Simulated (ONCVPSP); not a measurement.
# Before and after: ONCV potential for At (Z = 85)

- Element: astatine (At)
- Generator: ONCVPSP 4.0.1
- Type: optimised norm-conserving Vanderbilt (ONCV)
- Functional: PBEsol
- Relativity: scalar-relativistic
- Frozen core: [Kr] 4d10 4f14
- Valence charge: 25
- Reference configuration: 5s2 5p6 5d10 6s2 6p5
- Partial waves: 5s+6s: rc 1.40 bohr, ncon 4, nbas 7, qcut 7.9 1/bohr, 2 projectors; 5p+6p: rc 1.55 bohr, ncon 4, nbas 8, qcut 8.5 1/bohr, 3 projectors, debl 2.7 Ha; 5d: rc 1.80 bohr, ncon 4, nbas 9, qcut 7.3 1/bohr, 1 projector
- Local potential: polynomial inside 1.05 bohr (lpopt 5, dvloc0 4 Ha)
- Core correction: Teter function, fcfact 2.75, rcfact 1.4

All-electron outer shells of the reference configuration (PBEsol, scalar-relativistic, ld1.x):

```tsv
shell	level (eV)	outermost node (bohr)	outermost maximum (bohr)
4d	-488.49	0.18	0.37
4f	-194.53	–	0.33
5s	-186.52	0.43	0.74
5p	-116.78	0.46	0.81
5d	-39.60	0.49	0.97
6s	-19.43	0.93	1.70
6p	-6.69	1.07	2.16
```

Change: d: rc 2.58.

Cutoffs: the cutoffs (Ha) at which the residual kinetic energy of the hardest occupied pseudo-wave falls to 1 and 0.1 mHa per electron; they do not see the model core or the augmentation charge, which bear on the density cutoff. Errors are all-electron minus pseudo energies relative to the spin-unpolarised reference configuration.

Problem. Predict the effect on cutoff, ghosts and configuration errors.

Solution. The potential gets neither clearly harder nor softer (29 Ha and 64 Ha → 29 Ha and 64 Ha); the s channel sets the loose cutoff, while the largest relative change is in d, which becomes softer; of the 4 tests that both files solve, the error grows in 1 and shrinks in 0 by more than 15 % and 0.3 meV (median size 13.0 → 15.8 meV); neither file shows a bound ghost.

```tsv
quantity	base	changed
cutoff, loose	29 Ha	29 Ha
cutoff, tight	64 Ha	64 Ha
loose cutoff by channel	s 29 Ha, p 22 Ha, d 23 Ha	s 29 Ha, p 22 Ha, d 18 Ha
bound ghosts	none	none
GHOST(+) flags under 300 eV	s at 215.0 eV	s at 215.0 eV
error for 5s2 5p6 5d10 6s2 6p4, meV [ΔE 10.52 eV]	-4.9	-4.6
error for 5s2 5p6 5d10 6s2 6p3, meV [ΔE 29.28 eV]	-15	-14
error for 5s2 5p6 5d10 6s2 6p2, meV [ΔE 56.97 eV]	-31	-32
error for 5s2 5p6 5d10 6s1 6p5, meV [ΔE 24.10 eV]	-11	-18
s: phases at 1.42 bohr within 0.05 rad from the reference energy up to (Ha; the scan ends near 5)	to the end of the scan	to the end of the scan
p: phases at 1.57 bohr within 0.05 rad from the reference energy up to (Ha; the scan ends near 5)	to the end of the scan	to the end of the scan
rms error of d²Exc/dni dnj with the model core, mHa	0.83	2.02
```

Two timed runs behind this needed 5.2 s of wall time each, on one thread (processor not recorded).
